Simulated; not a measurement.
Valence configurations of neutral copernicium (all share [Rn]). All-electron calculation, Dirac Kohn-Sham, PBEsol, spin-unpolarised, spherical densities, finite nucleus; open shells fill j = l - 1/2 first; Fermi nuclear charge, rms radius 6.07 fm (estimated from 0.836 A^(1/3) + 0.57 fm). Program: a radial shooting solver on a logarithmic mesh with Libxc functionals. Energies are relative to 5f14 6d10 7s2; eigenvalues in eV.

| valence | E (eV) | e(5f5/2) | e(5f7/2) | e(6d3/2) | e(6d5/2) | e(7p1/2) |
|---|---|---|---|---|---|---|
| 5f14 6d10 7s2 | 0.000 | -75.072 | -68.753 | -10.197 | -7.013 | - |
| 5f14 6d10 7s1.5 7p0.5 | 3.357 | -75.751 | -69.432 | -10.814 | -7.604 | -3.081 |
| 5f14 6d10 7s1 7p1 | 6.765 | -76.396 | -70.077 | -11.393 | -8.159 | -3.423 |
| 5f12 6d10 7s2 7p2 | 149.09 | -94.628 | -87.999 | -17.265 | -13.233 | -4.779 |
| 5f14 6d9 7s2 7p1 | 4.845 | -78.050 | -71.728 | -12.455 | -9.113 | -3.724 |
| 5f13 6d9 7s2 7p2 | 77.132 | -87.809 | -81.331 | -15.952 | -12.185 | -4.718 |
| 5f13 6d10 7s2 7p1 | 70.246 | -84.738 | -78.264 | -13.681 | -10.071 | -3.765 |
| 5f14 6d10 7p2 | 13.722 | -77.609 | -71.290 | -12.470 | -9.189 | -4.048 |
| 5f13.5 6d10 7s2 7p0.5 | 34.066 | -79.874 | -73.478 | -11.925 | -8.527 | -3.244 |
| 5f13.5 6d8.5 7s2 7p2 | 43.259 | -84.410 | -78.009 | -15.292 | -11.659 | -4.683 |

A standard periodic table (an extrapolation for this element) lists [Rn] 5f14 6d10 7s2 as the ground configuration; this level of theory agrees among the configurations tried. The energies are those of spherical spin-averaged densities, not of single terms.

Time and hardware: 10 timed runs behind this needed 0.26 to 0.29 s of wall time each (median 0.28 s), on one thread (processor not recorded).
